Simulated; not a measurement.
Mean radius of the outermost occupied orbital (bohr) across the periodic table, neutral atoms in their NIST ground configurations, period by period with the f blocks last; some elements are not shown. All-electron calculation, scalar-relativistic Kohn-Sham, PBE, spin-polarised, spherical densities, finite nucleus; open shells are filled with parallel spins first (spin-orbit coupling, left out, can overturn this in heavy ions); Fermi nuclear charge, rms radius of each element as measured or else 0.836 A^(1/3) + 0.57 fm. Program: a radial shooting solver on a logarithmic mesh with Libxc functionals.

He 0.946(1s)
Li 3.79(2s)  Be 2.60(2s)  B 2.25(2p)  C 1.75(2p)  N 1.43(2p)  O 1.33(2p)  F 1.13(2p)  Ne 0.982(2p)
Mg 3.15(3s)  Al 3.40(3p)  Si 2.75(3p)  P 2.33(3p)  S 2.12(3p)  Cl 1.86(3p)  Ar 1.66(3p)
K 4.93(4s)  Ca 4.02(4s)  Sc 3.77(4s)  Ti 3.61(4s)  V 3.48(4s)  Cr 3.32(4s)  Mn 3.28(4s)  Fe 3.11(4s)  Co 2.97(4s)  Ni 2.85(4s)  Cu 2.91(4s)  Zn 2.65(4s)  Ga 3.38(4p)  Ge 2.85(4p)  As 2.51(4p)  Se 2.34(4p)  Br 2.12(4p)  Kr 1.95(4p)
Rb 5.17(5s)  Sr 4.33(5s)  Zr 3.83(5s)  Nb 3.61(5s)  Mo 3.48(5s)  Tc 3.51(5s)  Ru 3.30(5s)  Rh 3.24(5s)  Pd 1.59(4d)  Ag 3.14(5s)  Cd 2.90(5s)  In 3.70(5p)  Sn 3.20(5p)  Sb 2.88(5p)  Te 2.71(5p)  I 2.49(5p)  Xe 2.31(5p)
Cs 5.62(6s)  Ba 4.79(6s)  Lu 3.68(6s)  Hf 3.53(6s)  Ta 3.42(6s)  W 3.33(6s)  Re 3.26(6s)  Os 3.10(6s)  Ir 2.98(6s)  Pt 2.90(6s)  Au 2.86(6s)  Hg 2.70(6s)  Tl 3.81(6p)  Pb 3.33(6p)  Bi 3.02(6p)  Po 2.86(6p)  At 2.65(6p)  Rn 2.48(6p)
Fr 5.45(7s)  Ra 4.74(7s)  Lr 5.14(7p)  Rf 3.33(7s)  Db 3.21(7s)  Sg 3.10(7s)  Bh 3.01(7s)  Hs 2.87(7s)
La 4.48(6s)  Ce 4.42(6s)  Pr 4.56(6s)  Nd 4.51(6s)  Pm 4.46(6s)  Sm 4.42(6s)  Eu 4.37(6s)  Gd 4.12(6s)  Tb 4.22(6s)  Dy 4.15(6s)  Ho 4.09(6s)  Er 4.03(6s)  Tm 3.98(6s)  Yb 3.93(6s)
Ac 4.38(7s)  Th 4.15(7s)  Pa 4.23(7s)  U 4.17(7s)  Np 4.12(7s)  Pu 4.27(7s)  Am 4.23(7s)  Cm 3.98(7s)  Bk 4.06(7s)  Cf 4.00(7s)  Es 3.93(7s)  Fm 3.88(7s)  Md 3.82(7s)  No 3.77(7s)

Run times: 105 timed runs behind this needed 0.05 to 2.7 s of wall time each (median 0.24 s), on one thread (processor not recorded).
